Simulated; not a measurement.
Removal energies from the curium ion Cm3+, [Rn] 5f(5/2: 6, 7/2: 1), by Delta-SCF beside the eigenvalue of the level emptied. Calculated with a radial shooting solver on a logarithmic mesh with Libxc functionals: Dirac Kohn-Sham, relativistic LDA (MacDonald-Vosko exchange, VWN5 correlation), spin-unpolarised, spherical densities, finite nucleus; Fermi nuclear charge, rms radius of each element as measured or else 0.836 A^(1/3) + 0.57 fm. Sub-shells are occupied by j as written (lower j first in brackets).

| removed from | final configuration | Delta-SCF (eV) | -eigenvalue (eV) |
|---|---|---|---|
| 5f7/2 | [Rn] 5f(5/2: 6, 7/2: 0) | 37.463 | 29.932 |
| 5f5/2 | [Rn] 5f(5/2: 5, 7/2: 1) | 38.992 | 31.352 |
| 6p3/2 | [Hg] 5f(5/2: 6, 7/2: 1) 6p(1/2: 2, 3/2: 3) | 52.813 | 46.714 |
| 6p1/2 | [Hg] 5f(5/2: 6, 7/2: 1) 6p(1/2: 1, 3/2: 4) | 65.493 | 58.779 |

Cost: 5 timed runs behind this needed 0.19 s of wall time each, on one thread (processor not recorded).
